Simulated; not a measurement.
Harmonic frequencies (cm⁻¹) at PBE0-D4/def2-TZVP from the program: 57, 90, 164, 237, 290, 300, 335, 444, 473, 554, 886, 975, 1075, 1082, 1292, 1389, 1456, 1462, 1711, 1846, 3036, 3104, 3135, 3435.

Each molecule was computed in one conformer, which needn't be the lowest.

(1) Which molecule is it?
A. `[GeH3][CH]1[CH2][GaH]1`
B. `C[SiH2]C1C=N1`
C. `C[C](=N)[InH][Cl]`
D. `CC1[SiH2]S1`

## Answers

(1) C.

Wall-clock times of runs on species here: PBE0-D4/def2-TZVP vibrational analysis (4 runs), 2.1 to 3.8 min each. They ran on 2 to 4 threads of Arm Neoverse V1 or Intel Xeon Platinum 8488C (where recorded). Some shared hosts; development build.
